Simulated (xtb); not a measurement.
xtb input (GFN2-xTB):

```bash
xtb mol.xyz --gfn 2 --sp --chrg -1 --uhf 1
```
mol.xyz:
```
3

Si     0.01529876     0.01273124     0.57681924
F      1.02401244    -0.69021782    -0.46109671
F     -1.04781051     0.67041367    -0.43617766
```

Output:

```
-----------------------------------------------------------
     |                   =====================                   |
     |                           x T B                           |
     |                   =====================                   |
     |                         S. Grimme                         |
     |          Mulliken Center for Theoretical Chemistry        |
     |                    University of Bonn                     |
      -----------------------------------------------------------

   xtb is free software: you can redistribute it and/or modify it under
   the terms of the GNU Lesser General Public License as published by
   the Free Software Foundation, either version 3 of the License, or
   (at your option) any later version.

   xtb is distributed in the hope that it will be useful,
   but WITHOUT ANY WARRANTY; without even the implied warranty of
   MERCHANTABILITY or FITNESS FOR A PARTICULAR PURPOSE.  See the
   GNU Lesser General Public License for more details.

   Cite this work as:
   * C. Bannwarth, E. Caldeweyher, S. Ehlert, A. Hansen, P. Pracht,
     J. Seibert, S. Spicher, S. Grimme, WIREs Comput. Mol. Sci., 2020, 11,
     e01493. DOI: 10.1002/wcms.1493

   for GFN2-xTB:
   * C. Bannwarth, S. Ehlert and S. Grimme., J. Chem. Theory Comput., 2019,
     15, 1652-1671. DOI: 10.1021/acs.jctc.8b01176
   for GFN1-xTB:
   * S. Grimme, C. Bannwarth, P. Shushkov, J. Chem. Theory Comput., 2017,
     13, 1989-2009. DOI: 10.1021/acs.jctc.7b00118
   for GFN0-xTB:
   * P. Pracht, E. Caldeweyher, S. Ehlert, S. Grimme, ChemRxiv, 2019, preprint.
     DOI: 10.26434/chemrxiv.8326202.v1
   for GFN-FF:
   * S. Spicher and S. Grimme, Angew. Chem. Int. Ed., 2020, 59, 15665-15673.
     DOI: 10.1002/anie.202004239

   for ALPB and GBSA implicit solvation:
   * S. Ehlert, M. Stahn, S. Spicher, S. Grimme, J. Chem. Theory Comput.,
     2021, 17, 4250-4261. DOI: 10.1021/acs.jctc.1c00471

   for ddCOSMO and CPCM-X implicit solvation:
   * M. Stahn, S. Ehlert, S. Grimme, J. Phys. Chem. A,
     2023, XX, XXXX-XXXX. DOI: 10.1021/acs.jpca.3c04382

   for DFT-D4:
   * E. Caldeweyher, C. Bannwarth and S. Grimme, J. Chem. Phys., 2017,
     147, 034112. DOI: 10.1063/1.4993215
   * E. Caldeweyher, S. Ehlert, A. Hansen, H. Neugebauer, S. Spicher,
     C. Bannwarth and S. Grimme, J. Chem. Phys., 2019, 150, 154122.
     DOI: 10.1063/1.5090222
   * E. Caldeweyher, J.-M. Mewes, S. Ehlert and S. Grimme, Phys. Chem. Chem. Phys.
     2020, 22, 8499-8512. DOI: 10.1039/D0CP00502A

   for sTDA-xTB:
   * S. Grimme and C. Bannwarth, J. Chem. Phys., 2016, 145, 054103.
     DOI: 10.1063/1.4959605

   in the mass-spec context:
   * V. Asgeirsson, C. Bauer and S. Grimme, Chem. Sci., 2017, 8, 4879.
[...]
         9        2.0000           -0.0444076              -1.2084
        10        1.0000            0.0721620               1.9636 (HOMO)
        11                          0.1747334               4.7547 (LUMO)
        12                          0.2007685               5.4632
        13                          0.3069124               8.3515
        14                          0.3394473               9.2368
        15                          0.4015559              10.9269
       ...                                ...                  ...
        17                          1.2838203              34.9345
      -------------------------------------------------------------
                  HL-Gap            0.1025714 Eh            2.7911 eV
             Fermi-level            0.0686624 Eh            1.8684 eV

 SCC (total)                   0 d,  0 h,  0 min,  0.004 sec
 SCC setup                      ...        0 min,  0.000 sec (  3.854%)
 Dispersion                     ...        0 min,  0.000 sec (  1.056%)
 classical contributions        ...        0 min,  0.000 sec (  0.818%)
 integral evaluation            ...        0 min,  0.001 sec ( 14.349%)
 iterations                     ...        0 min,  0.002 sec ( 54.589%)
 molecular gradient             ...        0 min,  0.001 sec ( 18.166%)
 printout                       ...        0 min,  0.000 sec (  6.499%)

         :::::::::::::::::::::::::::::::::::::::::::::::::::::
         ::                     SUMMARY                     ::
         :::::::::::::::::::::::::::::::::::::::::::::::::::::
         :: total energy             -11.358239118809 Eh    ::
         :: gradient norm              0.125775454167 Eh/a0 ::
         :: HOMO-LUMO gap              2.791110153273 eV    ::
         ::.................................................::
         :: SCC energy               -11.381270744046 Eh    ::
         :: -> isotropic ES            0.200987226692 Eh    ::
         :: -> anisotropic ES         -0.015043214437 Eh    ::
         :: -> anisotropic XC         -0.005146771468 Eh    ::
         :: -> dispersion             -0.001049632505 Eh    ::
         :: repulsion energy           0.023031625237 Eh    ::
         :: add. restraining           0.000000000000 Eh    ::
         :: total charge              -1.000000000000 e     ::
         :::::::::::::::::::::::::::::::::::::::::::::::::::::

           -------------------------------------------------
          |                Property Printout                |
           -------------------------------------------------

    * Orbital Energies and Occupations

         #    Occupation            Energy/Eh            Energy/eV
      -------------------------------------------------------------
         1        2.0000           -0.5330940             -14.5062
         2        2.0000           -0.4952197             -13.4756
         3        2.0000           -0.2828307              -7.6962
         4        2.0000           -0.2208925              -6.0108
         5        2.0000           -0.2154911              -5.8638
         6        2.0000           -0.2140088              -5.8235
         7        2.0000           -0.2078094              -5.6548
         8        2.0000           -0.2008901              -5.4665
         9        2.0000           -0.0444076              -1.2084
        10        1.0000            0.0721620               1.9636 (HOMO)
        11                          0.1747334               4.7547 (LUMO)
        12                          0.2007685               5.4632
        13                          0.3069124               8.3515
        14                          0.3394473               9.2368
Note: The following floating-point exceptions are signalling: IEEE_DENORMAL
normal termination of xtb
        15                          0.4015559              10.9269
        16                          0.9042656              24.6063
        17                          1.2838203              34.9345
      -------------------------------------------------------------
                  HL-Gap            0.1025714 Eh            2.7911 eV
             Fermi-level            0.0686624 Eh            1.8684 eV

     #   Z          covCN         q      C6AA      α(0)
     1  14 Si       1.410    -0.038   221.043    31.864
     2   9 F        0.705    -0.481    14.602     4.512
     3   9 F        0.705    -0.481    14.602     4.512

 Mol. C6AA /au·bohr⁶  :        473.000478
 Mol. C8AA /au·bohr⁸  :      23581.111735
 Mol. α(0) /au        :         40.887997

Wiberg/Mayer (AO) data.
largest (>0.10) Wiberg bond orders for each atom

 ---------------------------------------------------------------------------
     #   Z sym  total        # sym  WBO       # sym  WBO       # sym  WBO
 ---------------------------------------------------------------------------
     1  14 Si   1.721 --     2 F    0.860     3 F    0.860
     2   9 F    0.884 --     1 Si   0.860
     3   9 F    0.884 --     1 Si   0.860
 ---------------------------------------------------------------------------

Topologies differ in total number of bonds
Writing topology from bond orders to xtbtopo.mol

molecular dipole:
                 x           y           z       tot (Debye)
 q only:        0.021       0.017       0.775
   full:       -0.015      -0.013      -0.576       1.465
molecular quadrupole (traceless):
                xx          xy          yy          xz          yz          zz
 q only:       -2.525       3.633       0.622       0.037      -0.068       1.903
  q+dip:       -1.242       4.104       2.316      -0.086      -0.184      -1.074
   full:       -0.289       3.064       2.369      -0.115      -0.180      -2.080

           -------------------------------------------------
          | TOTAL ENERGY              -11.358239118809 Eh   |
          | GRADIENT NORM               0.125775454167 Eh/α |
          | HOMO-LUMO GAP               2.791110153273 eV   |
           -------------------------------------------------

------------------------------------------------------------------------
------------------------------------------------------------------------
 total:
 SCF:
```
